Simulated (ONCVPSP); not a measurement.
Am (Z = 95): what ONCVPSP 4.0.1 does with a changed input

Command:

```bash
oncvpsp.x < Am.dat > Am.out
```

Input:

```
# ATOM AND REFERENCE CONFIGURATION
# atsym  z   nc   nv     iexc    psfile
  Am 95.00   14    3        4      upf
#
#   n    l    f
    1    0    2.00
    2    0    2.00
    2    1    6.00
    3    0    2.00
    3    1    6.00
    3    2   10.00
    4    0    2.00
    4    1    6.00
    4    2   10.00
    4    3   14.00
    5    0    2.00
    5    1    6.00
    5    2   10.00
    5    3    6.00
    6    0    2.00
    6    1    6.00
    6    2    1.00
#
# PSEUDOPOTENTIAL AND OPTIMIZATION
# lmax
    2
#
#   l,   rc,      ep,       ncon, nbas, qcut
    0    1.60    0.00    2    6    5.10
    1    1.70    0.00    5    8    5.80
    2    3.45    0.00    4    9    4.00
#
# LOCAL POTENTIAL
# lloc, lpopt,  rc(5),   dvloc0
    4    1    1.45    1.00
#
# VANDERBILT-KLEINMAN-BYLANDER PROJECTORs
# l, nproj, debl
    0    2    1.30
    1    1    3.70
    2    2    1.30
#
# MODEL CORE CHARGE
# icmod, fcfact, rcfact
    3    3.75    1.25
#
# LOG DERIVATIVE ANALYSIS
# epsh1, epsh2, depsh
   -4.00    5.00    0.02
#
# OUTPUT GRID
# rlmax, drl
    6.00    0.01
#
# TEST CONFIGURATIONS
# ncnf
    4
# nvcnf
#   n    l    f
    4
    6    0    2.00
    6    1    6.00
    6    2    1.00
    7    0    2.00
#
    4
    6    0    2.00
    6    1    6.00
    6    2    1.00
    7    0    1.00
#
    3
    6    0    2.00
    6    1    6.00
    6    2    0.00
#
    4
    6    0    2.00
    6    1    6.00
    6    2    2.00
    7    0    1.00
#
```

This is an input that runs to its end, with one change: ncon of l = 0 set to 2. The unchanged file is no sound one. Note: no bound ghost flagged; GHOST(+) flagged for s at 87.0 eV.

Task: How does the run end?

Result: The program refuses the input: "test_data: must have 3 <= ncon <= 5, l= 0".

```
ONCVPSP  (Optimized Norm-Conservinng Vanderbilt PSeudopotential)
scalar-relativistic version 4.0.1

test_data: must have 3 <= ncon <= 5, l=   0
ERROR: test_data found   1 ERROR; stopping
```
